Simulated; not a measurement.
Values are calculated unless marked as measured or tabulated.
Problem. The mean radii <r> (bohr) of the occupied orbitals of an atom or ion are listed with their occupations. Level of theory: Dirac Kohn-Sham, BLYP, spin-unpolarised, spherical densities, finite nucleus; Fermi nuclear charge, rms radius of each element as measured or else 0.836 A^(1/3) + 0.57 fm (a radial shooting solver on a logarithmic mesh with Libxc functionals).

orbital  occ.      <r>
1s1/2       2  0.01281
2s1/2       2  0.05290
2p1/2       2  0.04254
2p3/2       4  0.05333
3s1/2       2   0.1380
3p1/2       2   0.1292
3p3/2       4   0.1485
3d3/2       4   0.1277
3d5/2       6   0.1334
4s1/2       2   0.2984
4p1/2       2   0.2958
4p3/2       4   0.3332
4d3/2       4   0.3279
4d5/2       6   0.3389
4f5/2       6   0.3234
4f7/2       8   0.3287
5s1/2       2   0.6064
5p1/2       2   0.6245
5p3/2       4   0.6959
5d3/2       4   0.7493
5d5/2       6   0.7704
6s1/2       2    1.146

Name the element and its charge. Open shells, if any, fill j = l - 1/2 first.

Solution. Z = 96, curium, charge +16: Cm16+ in [Hg]. The 1s radius gives Z: for a bare nucleus <r> = (2 gamma + 1)/(2Z) with gamma = sqrt(1 - (Z/c)^2), 0.01264 bohr for Z = 96, and screening makes it slightly larger (0.01281 here). The occupations add up to 80, and the charge is Z minus that.

Time and hardware: the run behind this took 0.21 s of wall time on one thread (processor not recorded).
